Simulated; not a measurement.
Calculated with an electronic-structure code (gas phase, PBE0-D4/def2-TZVP geometries, no zero-point term in ΔE). CCSD(T)/CBS adds triple-zeta CCSD(T) − MP2 to the extrapolated MP2 energy (def2 sets, frozen cores). This one scheme is used for every species. DFT in def2-TZVPP. B3LYP here is the variant with VWN-RPA as its local correlation; programs differ in this. HSE06 is defined as in plane-wave codes. For Br outer-core shells are correlated without core-valence functions, which leaves a few kJ/mol of doubt a bond. Scalar relativity is left out up to krypton. One conformer a species, not always the lowest.

Reaction (hydrogenolysis of a B–N bond): `NB1CC1Br` + H₂ → `BrC1BC1` + NH₃

`NB1CC1Br`:

```xyz
10

N    -0.967   -1.408    0.610
B    -0.166   -0.356    0.243
C     1.162    0.190   -0.289
C    -0.045    1.128   -0.090
Br   -0.928    1.838   -1.647
H    -0.640   -2.358    0.657
H    -1.944   -1.297    0.824
H     1.445   -0.046   -1.311
H     2.017    0.404    0.346
H     0.066    1.904    0.657
```

H₂:

Cartesian coordinates in Å:
```
H 0.119 0.295 -0.194
H -0.119 -0.295 0.194
```

`BrC1BC1`:

```xyz
8

Br   -0.293   -1.047   -2.030
C    -0.583   -0.457   -0.220
B     0.713   -0.477    0.580
C     0.089    0.855    0.182
H    -1.591   -0.667    0.109
H     1.604   -1.117    1.020
H    -0.478    1.410    0.927
H     0.539    1.501   -0.567
```

NH₃:

Cartesian coordinates in Å:
```
N 0.269 -0.050 -0.068
H 0.182 0.338 0.864
H -0.164 0.607 -0.705
H -0.286 -0.896 -0.091
```

```tsv
level	ΔE (kcal/mol)	difference from CCSD(T)/CBS
BLYP-D4	29.1	2.5
B3LYP-D4	28.3	1.7
HSE06-D4	27.9	1.3
ωB97M-V	27.5	0.9
B3LYP	26.7	0.1
r2SCANh	27.7	1.1
RPA@PBE/def2-TZVPP	26.3	-0.3
CCSD/def2-SVP	30.3	3.7
MP2/CBS(def2)	27.9	1.3
CCSD/CBS(def2)	25.6	-1.0
CCSD(T)/CBS	26.6	0
```

Largest T1 diagnostic among the species: 0.010.

From PBE to PBE0 (25 % exact exchange), in def2-TZVPP and without D4, ΔE moves by −0.9 kcal/mol. At CCSD(T), def2-SVP lies +4.7 kcal/mol from the extrapolated value and def2-TZVPP +0.4 kcal/mol.

CCSD(T)/CBS has its own doubt, a few kJ/mol and more with outer-core shells, so smaller differences from it don't rank the levels.

Wall-clock times of runs on species here (2 to 10 atoms): BLYP-D4/def2-TZVPP single point (4 runs), 0.1 to 2.6 s each; B3LYP-D4/def2-TZVPP single point (4 runs), 0.1 to 5.5 s each; CCSD(T)/def2-SVP single point (4 runs), 0.1 to 5.5 s each; wB97M-V/def2-TZVPP single point (4 runs), 0.15 to 14 s each; PBE0-D4/def2-TZVP relaxation (4 runs), 0.15 to 47 s each; PBE0-D4/def2-TZVP vibrational analysis (4 runs), 0.15 s to 2.2 min each. They ran on 2 to 4 threads of various AMD EPYC, Arm Neoverse and Intel Xeon processors (where recorded). Some hosts were shared, so the times are rough. The program was a development build.
